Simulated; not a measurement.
`C[SiH2][SiH]([AlH2])Cl` + `[SiH3]C1CC1` → `C[SiH2]C1CC1` + `[AlH2][SiH]([SiH3])Cl`  (redistribution)

Gas-phase electronic energies from the program, PBE0-D4/def2-TZVP geometries. CCSD(T)/CBS is the MP2 limit (def2-TZVPP, def2-QZVPP) plus CCSD(T) − MP2 in def2-TZVPP, frozen cores. Each species was taken in one conformer, which may not be the lowest.

`C[SiH2][SiH]([AlH2])Cl`:

```xyz
13

C     0.030   -0.477    2.060
Si   -0.877    0.664    0.877
Si    0.360    0.923   -1.099
Al    0.623   -1.172   -2.348
Cl   -0.568    2.375   -2.271
H    -0.549   -0.618    2.976
H     1.001   -0.060    2.333
H     0.196   -1.459    1.610
H    -1.108    1.998    1.498
H    -2.207    0.089    0.524
H     1.698    1.472   -0.720
H     0.138   -1.319   -3.850
H     1.261   -2.417   -1.590
```

`[SiH3]C1CC1`:

```xyz
12

Si    1.415   -0.778    0.413
C     0.201    0.287   -0.495
C    -0.853    1.047    0.271
C    -1.250   -0.120   -0.566
H     1.935   -1.873   -0.450
H     2.575    0.013    0.907
H     0.719   -1.383    1.583
H     0.580    0.792   -1.379
H    -0.883    0.934    1.349
H    -1.109    2.039   -0.079
H    -1.552   -1.030   -0.062
H    -1.779    0.072   -1.492
```

`C[SiH2]C1CC1`:

Z-matrix (Å, degrees):
```
C
Si 1 1.871
H 1 1.093 2 110.7
H 1 1.093 2 111.1 3 120.2
H 1 1.093 2 110.8 3 -119.8
C 2 1.855 1 112.1 3 58.3
H 2 1.493 1 110.0 3 -60.6
H 2 1.492 1 109.4 3 -178.9
C 6 1.509 2 119.6 1 -83.5
C 6 1.508 2 120.2 1 -152.9
H 6 1.087 2 116.2 1 61.3
H 9 1.083 6 117.7 2 142.2
H 9 1.084 6 118.1 2 -1.6
H 10 1.084 6 118.1 2 0.5
H 10 1.083 6 117.7 2 -143.1
```

`[AlH2][SiH]([SiH3])Cl`:

```xyz
10

Al   -1.842   -1.268   -0.434
Si   -0.003   -0.278    0.858
Si    1.420    1.068   -0.429
Cl   -0.746    0.906    2.403
H    -3.341   -0.816   -0.185
H    -1.493   -2.343   -1.550
H     0.841   -1.330    1.498
H     2.474    1.690    0.414
H     0.631    2.141   -1.092
H     2.059    0.231   -1.482
```

```json
{"species": "`C[SiH2][SiH]([AlH2])Cl`", "CCSD(T)/CBS(def2) energy (Eh)": "-1322.85422"}
{"species": "`[SiH3]C1CC1`", "CCSD(T)/CBS(def2) energy (Eh)": "-408.01449"}
{"species": "`C[SiH2]C1CC1`", "CCSD(T)/CBS(def2) energy (Eh)": "-447.29174"}
{"species": "`[AlH2][SiH]([SiH3])Cl`", "CCSD(T)/CBS(def2) energy (Eh)": "-1283.57831"}
```

Q: Work out ΔE.

A: ΔE = (-447.29174) + (-1283.57831) − (-1322.85422) − (-408.01449) = -0.00134 Eh = -0.04 eV.

Largest T1 diagnostic among the species: 0.012.

Wall-clock times of runs on species here (10 to 15 atoms): PBE0-D4/def2-TZVPP single point (4 runs), 1.4 to 9.5 s each on 2 to 4 threads; MP2/def2-QZVPP single point (4 runs), 12 to 61 s each on 2 to 4 threads; PBE0-D4/def2-TZVP relaxation (4 runs), 8 s to 3.1 min each on 2 to 4 threads; PBE0-D4/def2-TZVP vibrational analysis (2 runs), 3.2 to 4.3 min each on 2 threads; CCSD(T)/def2-TZVPP single point (4 runs), 3.1 to 22 min each on 2 to 4 threads. They ran on various AMD EPYC and Arm Neoverse processors. The hosts were shared with other jobs. The program was a development build.
